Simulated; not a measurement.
A set of 12 reactions (redistribution), with CCSD(T)/CBS values in kJ/mol:

```tsv
reaction	ΔE
`FBC(F)Cl` + `F[SiH2][SiH3]` → `BC(F)Cl` + `F[SiH2][SiH2]F`	15.7
`[SiH3]OBO[SiH3]` + `N=C([SiH3])[SiH3]` → `[SiH3]BO[SiH3]` + `N=C([SiH3])O[SiH3]`	161.8
`OBSCO` + `PBS` → `OBBS` + `OCSP`	109.8
`[F][In]([SH])[O][SiH3]` + `PS` → `[F][In]([SH])[SH]` + `[SiH3]OP`	-29.3
`[F][InH2]` + `C=CB(C)Cl` → `C=[CH][InH][F]` + `CBCl`	29.0
`[CH3][Ga]([Cl])[I]` + `[F][Al]([Cl])[Br]` → `[CH3][Ga]([F])[I]` + `[Cl][Al]([Cl])[Br]`	54.1
`SC[SiH2][SeH]` + `BB(C)Cl` → `B[SiH2]CS` + `CB(Cl)[SeH]`	0.4
`C[Se]BCF` + `C[B](F)[AlH2]` → `FC[BH][AlH2]` + `C[Se]B(C)F`	-16.1
`[GeH3][SiH2][GeH2][GeH3]` + `[SiH3][GeH2][GeH2][GeH3]` → `[GeH3][GeH2][GeH2][GeH2][GeH3]` + `[SiH3][SiH2][GeH3]`	-1.2
`C[Se]BCF` + `CSB(O)F` → `C[Se]BF` + `CSB(O)CF`	16.3
`C[CH2][Al]([OH])[OH]` + `P[SiH2][SeH]` → `[OH][Al]([OH])[SeH]` + `CC[SiH2]P`	-55.0
`C[Se][SiH](F)Cl` + `F[SiH2]O[SiH3]` → `C[Se][SiH2]Cl` + `F[SiH2]O[SiH2]F`	-17.5
```

Computed with an electronic-structure code on PBE0-D4/def2-TZVP structures; ΔE is electronic, products minus reactants. CCSD(T)/CBS is the MP2 limit (def2-TZVPP, def2-QZVPP) plus CCSD(T) − MP2 in def2-TZVPP, frozen cores. This one scheme is used for every species. Functionals use def2-TZVPP. B3LYP here is the variant with VWN-RPA as its local correlation; programs differ in this. def2 core potentials past Kr. For Br, Ga, Ge, I, In, Se outer-core shells are correlated without core-valence functions, which leaves a few kJ/mol of doubt a bond. Scalar relativity is left out up to krypton. One conformer a species, not always the lowest. Close contacts that the SMILES don't draw, and that count in the energies: Cl···B 2.15 Å in `BC(F)Cl`; Al···F 2.14 Å in `FC[BH][AlH2]`.

(1) Give the mean, mean absolute and largest difference (level minus CCSD(T)/CBS, kJ/mol) for: PBE-D4, r2SCAN-D4, PBE0-D4, B3LYP-D4, ωB97X-V, PBE, r2SCAN, HF/def2-TZVPP, CCSD/def2-TZVPP, HF/def2-QZVPP, MP2/def2-QZVPP, SCS-MP2/def2-QZVPP, HF/CBS(def2), CCSD/CBS(def2). (Estimate.)

The largest T1 diagnostic in the set is 0.016, for `[F][InH2]` (customary mark 0.02).

CCSD(T)/CBS is a level of theory with its own doubt, and the functionals carry their triple-zeta basis error, so these figures describe this set and don't rank the functionals.

Answers

(1) The calculation gave: 
```json
{"level": "PBE-D4", "mean": "-1.3", "mean absolute": "5.2", "largest": "-24.1"}
{"level": "r2SCAN-D4", "mean": "-0.8", "mean absolute": "4.1", "largest": "-11.9"}
{"level": "PBE0-D4", "mean": "-0.4", "mean absolute": "4.2", "largest": "-16.5"}
{"level": "B3LYP-D4", "mean": "0.2", "mean absolute": "4.0", "largest": "-8.4"}
{"level": "ωB97X-V", "mean": "-1.0", "mean absolute": "3.7", "largest": "-12.4"}
{"level": "PBE", "mean": "-1.2", "mean absolute": "5.4", "largest": "-25.0"}
{"level": "r2SCAN", "mean": "-0.7", "mean absolute": "3.9", "largest": "-12.2"}
{"level": "HF/def2-TZVPP", "mean": "2.3", "mean absolute": "7.2", "largest": "-16.0"}
{"level": "CCSD/def2-TZVPP", "mean": "0.2", "mean absolute": "2.4", "largest": "7.9"}
{"level": "HF/def2-QZVPP", "mean": "2.2", "mean absolute": "7.2", "largest": "-15.7"}
{"level": "MP2/def2-QZVPP", "mean": "0.0", "mean absolute": "1.9", "largest": "6.5"}
{"level": "SCS-MP2/def2-QZVPP", "mean": "0.0", "mean absolute": "1.4", "largest": "5.2"}
{"level": "HF/CBS(def2)", "mean": "2.2", "mean absolute": "7.2", "largest": "-15.6"}
{"level": "CCSD/CBS(def2)", "mean": "0.5", "mean absolute": "1.4", "largest": "2.6"}
```

Wall times of runs on species here (4 to 17 atoms): PBE-D4/def2-TZVPP single point (47 runs), 0.9 to 6.5 s each on 2 to 6 threads, plus one NVIDIA H100 GPU for 3 of the runs; B3LYP-D4/def2-TZVPP single point (47 runs), 1 to 15 s each on 2 to 6 threads, plus one NVIDIA H100 GPU for 3 of the runs; wB97X-V/def2-TZVPP single point (47 runs), 2 to 22 s each on 2 to 6 threads, plus one NVIDIA H100 GPU for 3 of the runs; MP2/def2-QZVPP single point (43 runs), 4.1 to 51 s each on 2 to 6 threads, plus one NVIDIA H100 GPU for 4 of the runs; CCSD(T)/def2-QZVPP single point (4 runs), 9 to 47 s each on 2 threads, plus one NVIDIA H100 GPU for 2 of the runs; PBE0-D4/def2-TZVP vibrational analysis (41 runs), 18 s to 5.4 min each on 2 to 4 threads, plus one NVIDIA H100 GPU for 2 of the runs. They ran on various AMD EPYC, Arm Neoverse and Intel Xeon processors (where recorded). Some hosts and some GPUs were shared, so the times are rough. The program was a development build.
